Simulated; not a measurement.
`N[SiH](F)CO`. Total charge 0; spin multiplicity 1.

Cartesian coordinates in Å:
```
N -1.0711 1.3515 -0.0054
Si 0.5308 0.8107 -0.0825
F 1.2309 1.0135 -1.5144
C 0.4986 -1.0286 0.2964
O -0.6475 -1.5834 -0.3388
H -1.3324 2.3200 -0.0722
H -1.8046 0.7298 -0.3081
H 1.3819 1.5737 0.8606
H 0.4613 -1.1649 1.3867
H 1.4266 -1.4962 -0.0597
H -0.6746 -2.5263 -0.1626
```

(1) List the harmonic frequencies (cm⁻¹, unscaled) at PBE0-D4/def2-TZVP. (Best estimate.)

(2) Is this a minimum?

(3) Give the ideal-gas thermochemistry at 298.15 K and 1 bar (rigid rotor, harmonic oscillator; point group C1, symmetry number 1).

## Answers

(1) Computed: 71, 165, 194, 261, 293, 317, 401, 425, 628, 734, 783, 835, 883, 918, 953, 1070, 1189, 1235, 1382, 1478, 1570, 2239, 2997, 3041, 3609, 3711, 3864.

(2) Yes, all 27 modes are real.

(3) Zero-point energy 210.8 kJ/mol; H(298) − E = 232.6 kJ/mol; entropy 346.7 J/(mol·K), of which translation 165.7, rotation 111.0, vibration 70.0; G(298) − E = 129.2 kJ/mol. Modes under 100 cm⁻¹ are hindered rotations or soft bends, so the harmonic entropy is rough.

Wall times of runs on this molecule (11 atoms): PBE0-D4/def2-TZVP relaxation, 17 s; PBE0-D4/def2-TZVP vibrational analysis, 67 s. They ran on 4 threads of AMD EPYC 9R45. The hosts were shared with other jobs. The program was a development build.
